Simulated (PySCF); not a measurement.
Bonds: Si1-Si2, Si1-C6, Si1-C10, Si1-C14. Si2 carries H3, H4, H5; C6 carries H7, H8, H9; C10 carries H11, H12, H13; C14 carries H15, H16, H17.

Geometry: PBE0-D3(BJ)/def2-SVP; GIAO absolute shieldings from PySCF 2.14.0 with density-fitted response routines, gas phase, non-relativistic, averaged over equivalent atoms.

At PBE0/pcSseg-1 (159 basis functions, 68 s wall time on 1 thread of an Intel Xeon, shared host):
| atoms | σ (ppm) |
| --- | --- |
| Si1 | 368.7 |
| Si2 | 457.4 |
| H3/H4/H5 | 27.95 |
| H7/H8/H9/H11/H12/H13/H15/H16/H17 | 31.06 |
| C6/C10/C14 | 184.7 |

Estimate the result of repeating the calculation with B3LYP/pcSseg-1.

Results:


| atoms | σ at B3LYP/pcSseg-1 | change |
| --- | --- | --- |
| Si1 | 352.2 | -16.5 |
| Si2 | 442.8 | -14.6 |
| H3/H4/H5 | 28.15 | +0.20 |
| H7/H8/H9/H11/H12/H13/H15/H16/H17 | 31.18 | +0.12 |
| C6/C10/C14 | 179.5 | -5.2 |

The largest change is at Si1 (silicon bonded to 3 C, Si). Cost: 159 basis functions, 44 s wall time on 1 thread of an Intel Xeon, shared host.
